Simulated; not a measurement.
Reactions of `C[SiH2][Si](F)(F)F`.

Isolated molecules relaxed with PBE0-D4/def2-TZVP; ΔE leaves out vibrations. CBS: MP2 limit from def2 TZ/QZ plus the TZ coupled-cluster correction, frozen cores. This one scheme is used for every species. Elements past krypton have def2 core potentials. For Cd, Ga, Se, Te outer-core shells are correlated without core-valence functions, which leaves a few kJ/mol of doubt a bond. Scalar relativity is left out up to krypton. One conformer a species, not always the lowest.

| reaction | HF/CBS(def2) (kcal/mol) |
| --- | --- |
| `C[SiH2][Si](F)(F)F` + `[SH][GaH2]` → `C[SiH2][S][GaH2]` + `F[SiH](F)F` | -18.8 |
| `C[SiH2][Si](F)(F)F` + `BN` → `BN[SiH2]C` + `F[SiH](F)F` | -16.8 |
| `C[SiH2][Si](F)(F)F` + H₂Se → `F[Si](F)(F)[SeH]` + `C[SiH3]` | -16.2 |
| `C[SiH2][Si](F)(F)F` + `[SiH3][SiH2][TeH]` → `C[Te][SiH2][SiH3]` + `F[Si](F)(F)[SiH3]` | 9.5 |
| `C[SiH2][Si](F)(F)F` + `BNC` → `BN(C)[SiH2]C` + `F[SiH](F)F` | -13.9 |
| `C[SiH2][Si](F)(F)F` + `N[SiH](O)O` → `O[SiH](O)N[Si](F)(F)F` + `C[SiH3]` | -27.4 |
| `C[SiH2][Si](F)(F)F` + `FBF` → `FB(F)[Si](F)(F)F` + `C[SiH3]` | 5.9 |
| `C[SiH2][Si](F)(F)F` + `N=C=O` → `O=C=N[Si](F)(F)F` + `C[SiH3]` | -33.4 |
| `C[SiH2][Si](F)(F)F` + `[NH2][Cd][SH]` → `C[S][Cd][NH2]` + `F[Si](F)(F)[SiH3]` | 16.3 |
| `C[SiH2][Si](F)(F)F` + `N[PH][AlH2]` → `C[SiH2]N[PH][AlH2]` + `F[SiH](F)F` | -19.0 |

(1) Give the CCSD(T)/CBS values in the same order. (An estimate is asked.)

Largest T1 diagnostic: 0.018, for `N=C=O`.

Answers

(1) The program gave: -18.5, -12.9, -14.9, 7.6, -12.2, -22.7, 7.4, -25.3, 16.5, -16.4 kcal/mol.

Wall times of runs on species here (3 to 15 atoms): PBE0-D4/def2-TZVP relaxation (24 runs), 2.9 to 70 s each on 2 to 4 threads, plus one NVIDIA H100 GPU for 2 of the runs; PBE0-D4/def2-TZVP vibrational analysis (23 runs), 4.5 s to 4.8 min each on 2 to 4 threads, plus one NVIDIA H100 GPU for 2 of the runs. They ran on various AMD EPYC, Arm Neoverse and Intel Xeon processors (where recorded). Some hosts and some GPUs were shared, and the program was a development build.
